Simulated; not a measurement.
The numbers below are computed, except where a source is named.
Correlation energies from several functionals, in hartree. Species: Ge3+ [Ar] 3d10 4s1; Ra [Rn] 7s2; N4+ [He] 2s1; Rb4+ [Ar] 3d10 4s2 4p3. Code: a radial shooting solver on a logarithmic mesh with Libxc functionals. Model: non-relativistic Kohn-Sham, PBE, spin-polarised, spherical densities, point nucleus. Every spin shell is full or empty, so the densities are truly spherical. Functionals are evaluated on that one density, not self-consistently.

| functional | Ge3+ | Ra | N4+ | Rb4+ |
|---|---|---|---|---|
| PW92 | -2.7115 | -9.1827 | -0.21464 | -3.1305 |
| PZ | -2.7070 | -9.1939 | -0.21383 | -3.1246 |
| PBE | -1.4261 | -5.4274 | -0.056983 | -1.6466 |
| PBEsol | -1.6314 | -6.0715 | -0.073787 | -1.8860 |
| LYP | -1.4364 | -4.7557 | -0.074537 | -1.6388 |
| P86 | -1.6166 | -6.1086 | -0.065780 | -1.8776 |
| PW91 | -1.5522 | -5.8198 | -0.069551 | -1.7962 |
| TPSS | -1.4277 | -5.4257 | -0.055198 | -1.6499 |
| r2SCAN | -1.4399 | -5.4885 | -0.056094 | -1.6646 |
| B95 | -1.7253 | -6.7584 | -0.077260 | -2.0137 |

Cost: 4 timed runs behind this needed 0.09 to 0.34 s of wall time each, on one thread (processor not recorded).
